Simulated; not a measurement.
`C=C[B](C)[InH2]` + CH₄ → `C[B](C)[InH2]` + `C=C`  (formal exchange of groups at a B–C bond)

Gas-phase electronic energies from the program, PBE0-D4/def2-TZVP geometries. CCSD(T)/CBS adds triple-zeta CCSD(T) − MP2 to the extrapolated MP2 energy (def2 sets, frozen cores). This one scheme is used for every species. Functionals use def2-TZVPP. HSE06 is defined as in plane-wave codes. def2 core potentials past Kr. For In outer-core shells are correlated without core-valence functions, which leaves a few kJ/mol of doubt a bond. Each species was taken in one conformer, which may not be the lowest.

(1) Is it downhill or uphill in electronic energy at CCSD(T)/CBS, and by how much? (Estimate.)

(2) What do these levels give: BHLYP-D4, ωB97X-V, B2PLYP, revPBE, HSE06, HF/def2-QZVPP? (An estimate is asked.)

Largest T1 diagnostic among the species: 0.013.

Results:

(1) The program gave: Uphill: ΔE = +26.7 kJ/mol.

(2) The calculation gave: BHLYP-D4 27.3, ωB97X-V 23.2, B2PLYP 26.4, revPBE 23.0, HSE06 23.3, HF/def2-QZVPP 21.7 kJ/mol.

Leaving LDA and LC-ωPBE aside and taking each functional with its dispersion term where it has one, the values, not all of them listed here, spread over 6.2 kJ/mol, from ωB97X-V to BLYP-D4. The D4 term adds +4.4 kJ/mol with B3LYP and +2.5 kJ/mol with PBE0; it sums over pairs of atoms, weighted by their polarisabilities, and B3LYP, whose exchange is more repulsive, gets the larger term. In def2-TZVPP, CCSD(T) changes the Hartree–Fock value by +5.2 kJ/mol (the triples alone add +2.5 kJ/mol) and MP2 changes it by +8.8 kJ/mol.

B3LYP here is the variant with VWN-RPA as its local correlation; programs differ in this.

Wall times of runs on species here (5 to 13 atoms): BLYP-D4/def2-TZVPP single point (4 runs), 0.25 to 1.2 s each on 2 to 4 threads; LC-wPBE/def2-TZVPP single point (3 runs), 0.65 to 1.6 s each on 2 to 4 threads; MP2/def2-QZVPP single point (2 runs), 13 to 14 s each on 4 threads; PBE0-D4/def2-TZVP vibrational analysis (4 runs), 1.7 to 96 s each on 2 to 4 threads. They ran on various AMD EPYC and Intel Xeon processors (where recorded). Some hosts were shared, and the program was a development build.
